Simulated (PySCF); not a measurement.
Species: C2AgNOS (singlet state).
Cartesian coordinates in Å at the PBE0-D3(BJ)/def2-SVP level; atoms count from 1:
```xyz
6
C2AgNOS angstrom
Ag     0.0092    0.0137    0.8012
C      0.0043    0.0086    2.7838
O     -0.0096   -0.0102    3.9105
N      0.0048    0.0043   -1.1741
C     -0.0008   -0.0032   -2.3635
S     -0.0080   -0.0132   -3.9579
```

Method: TDDFT CAM-B3LYP/def2-SVPD, vertical, gas phase, core orbitals frozen in the response, def2 core potentials past Kr in PySCF 2.14.0, density-fitted response routines. Spin–orbit coupling is left out.

Predict the UV-vis stick spectrum at this level.

| state | E (eV) | λ (nm) | f | \|μ\| (D) | main configurations (H = HOMO, L = LUMO) |
| --- | --- | --- | --- | --- | --- |
| S1 | 3.44 | 359.9 | 0.0000 | 0.00 | H-1/H→L/L+1 (≥85%) |
| S2 | 3.48 | 356.5 | 0.0000 | 0.00 | H-1/H→L/L+1 (≥81%) |
| S3 | 3.48 | 356.5 | 0.0000 | 0.00 | H-1/H→L/L+1 (≥82%) |
| S4 | 3.96 | 313.4 | 0.386 | 5.07 | H-1/H→L/L+1 (≥90%) |
| S5 | 5.30 | 233.8 | 0.037 | 1.35 | H-2→L/L+1 (≥96%) |
| S6 | 5.30 | 233.8 | 0.037 | 1.35 | H-2→L/L+1 (≥96%) |
| S7 | 5.41 | 229.1 | 0.0000 | 0.04 | H-1/H→L+7 (≥20%), H-1/H→L+8 (≥18%), H-1/H→L+3 (≥17%) |
| S8 | 5.53 | 224.2 | 0.0017 | 0.29 | H-1/H→L+2 (≥69%), H-1/H→L+5 (≥10%) |
| S9 | 5.53 | 224.2 | 0.0015 | 0.27 | H-1/H→L+2 (≥68%), H-1/H→L+5 (≥10%) |

Triplets (Tamm–Dancoff): T1 3.35 eV, H-1/H→L/L+1 (≥82%); T2 3.40 eV, H-1/H→L/L+1 (≥76%); T3 3.40 eV, H-1/H→L/L+1 (≥76%).

The lowest singlet comes at 360 nm (332 kJ/mol) in the ultraviolet; it is dark (f under 0.0005); its leading configuration is HOMO-1/HOMO→LUMO/LUMO+1 (≥85%). The most intense listed level is S4 at 3.96 eV (313 nm, f = 0.386), 0.51 eV above S1. S2/S3, S5/S6 and S8/S9 lie within about 0.01 eV of each other in each set. For S1 the Löwdin share of silver is at most 4% in HOMO-1 and 23% in LUMO; for S4 the Löwdin share of silver is at most 4% in HOMO-1 and 23% in LUMO+1. The listed states span 2.09 eV, and the widest gap between neighbours is 1.35 eV (S4 to S5). Weighted by f, the mean energy of these states is 4.18 eV. Of the 9 states listed, 3 reach f = 0.01 and 4 stay under 0.0005. No computed singlet lies in the visible range (380 to 750 nm); the lowest, at 360 nm, stands 0.18 eV above its violet end (3.26 eV). All these states lie below the vertical ionisation energy of 8.32 eV (ΔSCF). Orbitals of the list HOMO-3 to LUMO+2 that lie within 0.01 eV of each other are written together with a slash and their weights summed (≥ marks a lower bound); for degenerate orbitals outside that list single weights are arbitrary. Only the lowest 10 singlets were computed, as vertical energies without vibronic structure. The highest level found (5.56 eV, f 0.0001 so far) is left out, since the window may have cut off a degenerate partner.

Run time: the TDDFT CAM-B3LYP/def2-SVPD run behind this (6 atoms in its input) took 20 s (wall time) on one thread (processor not recorded).
